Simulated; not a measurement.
Values are calculated unless marked as measured or tabulated.
No IV, 99 electrons, occupied as [Rn] 5f13. Level of theory: scalar-relativistic Kohn-Sham, PBEsol, spin-unpolarised, spherical densities, point nucleus (a radial shooting solver on a logarithmic mesh with Libxc functionals).

Normalised radial functions P(r) = r R(r), r in bohr:

```
   r/bohr * 5s, o 5p, + 7s (the largest magnitude, 1.66, reaches the edge; | marks zero, & curves that meet)
 0.001991                             o+   *
  0.00272                             |&   *
 0.003716                             |&    *
 0.005076                             |+o  *
 0.006935                             |+ o *
 0.009399                             +  *o
  0.01284                             &    o
  0.01754                         *  +|      o
  0.02396                      *     +|       o
  0.03274                     *      +|      o
  0.04473                         *  +|  o
   0.0611                         o   |+  *
  0.08348                   o         | +        *
    0.114                    o        |+      *
   0.1546                        *   +| o
   0.2111             *            +  |             o
   0.2885                       *     +         o
   0.3941                    o        |  +             *
   0.5384     o                       | +                        *
   0.7355        o                 +  |                *
    1.005                    o  +     |    *
    1.373                           o+|*
    1.875                             &       +
    2.542                             &           +
    3.472                             &        +
    4.744                             &   +
     6.48                             &+
    8.853                             &
```

5s: eigenvalue -506.03 eV, 4 radial nodes at r = 0.0125, 0.0533, 0.139, 0.313 bohr, <r> = 0.544 bohr, 90 % of the charge inside 0.766 bohr. 5p: eigenvalue -334.30 eV, 3 radial nodes at r = 0.0519, 0.148, 0.346 bohr, <r> = 0.621 bohr, 90 % of the charge inside 0.881 bohr. 7s (empty): eigenvalue -25.064 eV, 6 radial nodes at r = 0.0125, 0.0531, 0.137, 0.298, 0.618, 1.41 bohr, <r> = 2.84 bohr, 90 % of the charge inside 4.02 bohr.

Run time: the calculation behind this took 0.24 s on one thread (processor not recorded).
